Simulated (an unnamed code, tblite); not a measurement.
Removing and adding an electron: Mo(CH)Cl3 (CHCl₃Mo). The state is a singlet with charge 0. Geometry: PBE0-D4/def2-SVP. The unnamed code, gas phase; energy differences of separate SCF runs; the oxidised species was run as a doublet alone; the reduced species was run as a doublet alone.

Cartesian coordinates in Å:
```
Mo -0.4353 -0.0448 0.2045
C 1.0953 0.1124 -0.5142
H 2.0819 0.2137 -0.9776
Cl -1.0480 2.0876 0.6204
Cl -0.0322 -1.2849 2.0472
Cl -1.6617 -1.0841 -1.3803
```

In the def2 sets Mo takes a core potential; there is no spin–orbit coupling. The xTB rows come from tblite.

```csv
level,−HOMO (eV),vertical IE (eV),−LUMO (eV),vertical EA (eV),HOMO–LUMO gap (eV),IE − EA (eV),remarks
GFN2-xTB,10.49,13.36,8.76,6.29,1.73,7.07,–
PBE-D4/def2-TZVPD,6.87,–,4.25,1.62,2.62,–,"HOMO above zero (-1 doublet), restricted SCF unstable in HF (singlet)"
r2SCAN-D4/def2-TZVPD,7.13,–,4.21,1.75,2.92,–,"HOMO above zero (-1 doublet), restricted SCF unstable in HF (singlet)"
PBE0-D4/def2-TZVP,8.12,9.99,3.45,–,4.68,–,restricted SCF unstable in HF (singlet)
```

Estimate the rows for GFN1-xTB, r2SCAN-D4/def2-TZVP, PBE0-D4/def2-TZVPD.


```csv
level,−HOMO (eV),vertical IE (eV),−LUMO (eV),vertical EA (eV),HOMO–LUMO gap (eV),IE − EA (eV),remarks
GFN1-xTB,12.10,14.68,9.26,6.72,2.84,7.96,–
r2SCAN-D4/def2-TZVP,7.12,9.76,4.20,–,2.92,–,restricted SCF unstable in HF (singlet)
PBE0-D4/def2-TZVPD,8.14,–,3.47,1.94,4.67,–,restricted SCF unstable in HF (singlet)
```

Run but left out: PBE-D4/def2-TZVP (charge +1 doublet: an occupied level 0.01 eV above an empty one).   A HOMO above zero means that the electron is unbound at that level or that self-interaction error raises the level; the energy of removing that electron tells which. Raw xTB energy differences between charge states are shifted by several eV; the methods need an empirical correction for them.

Run times (inputs of 6 atoms), wall time, on Arm Neoverse V2: PBE-D4/def2-TZVPD single point in the unnamed code (2 runs), 2.5 to 23 s each on 4 threads; r2SCAN-D4/def2-TZVP single point in the unnamed code (2 runs), 4.6 to 24 s each on 4 threads; r2SCAN-D4/def2-TZVPD single point in the unnamed code (2 runs), 5.5 to 52 s each on 4 threads. The hosts were shared, and the unnamed code was a development build.
